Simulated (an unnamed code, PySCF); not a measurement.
System: CH₉N₃Si, charge 0, multiplicity 1. SMILES: C[Si](N)(N)N
Coordinates optimised at B3LYP-D3(BJ)/def2-TZVP (unnamed code):
```xyz
14

Si    -0.0256     0.0040     0.0062
C      1.7285    -0.4524    -0.4638
N     -0.3742    -0.9184     1.4226
N     -0.9506    -0.1876    -1.4382
N     -0.3696     1.6165     0.4874
H      2.0719     0.1462    -1.3094
H      2.4105    -0.2831     0.3714
H      1.8104    -1.5053    -0.7493
H     -1.2672    -0.8307     1.8825
H     -0.0002    -1.8475     1.5325
H     -1.9374     0.0191    -1.4442
H     -0.7306    -0.9215    -2.0926
H     -0.0948     1.9508     1.3963
H     -0.4151     2.3569    -0.1931
```

Wanted: vertical ionisation energy (to the doublet state of charge +1; each state is the SCF solution reached for its spin; the UHF <S^2> is 0.86 for the doublet (pure: 0.75); for the doublet the Hartree-Fock reference is unstable and T1 is 0.019), in eV. Cores are frozen in the correlated levels unless marked. UHF or UKS for open shells. No spin-orbit coupling. No relativistic terms.  The program attaches cautions to a run behind CCSD/aug-cc-pV(D+d)Z: other roots. The program attaches cautions to a run behind CCSD(T)/aug-cc-pV(D+d)Z: other roots.

| level | program | vertical ionisation energy (eV) |
|---|---|---|
| SVWN5/def2-TZVPD | unnamed code | 8.53 |
| r2SCAN/def2-TZVPD | unnamed code | 8.48 |
| B3LYP/def2-TZVPD | unnamed code | 8.75 |
| CAM-B3LYP/def2-TZVPD | unnamed code | 9.08 |
| wB97X-V/def2-TZVPD | unnamed code | 9.16 |
| B2PLYP/def2-TZVPD | unnamed code | 8.94 |
| RI-MP2/aug-cc-pV(T+d)Z | unnamed code | 9.66 |
| CCSD/aug-cc-pV(D+d)Z | unnamed code | 9.05 |
| CCSD(T)/aug-cc-pV(D+d)Z | unnamed code | 9.02 |

For comparison, minus the highest occupied orbital energy (PySCF): 6.53 eV at B3LYP/def2-TZVPD, 8.23 eV at M06-2X/def2-TZVPD, 10.29 eV at HF/def2-TZVPD.
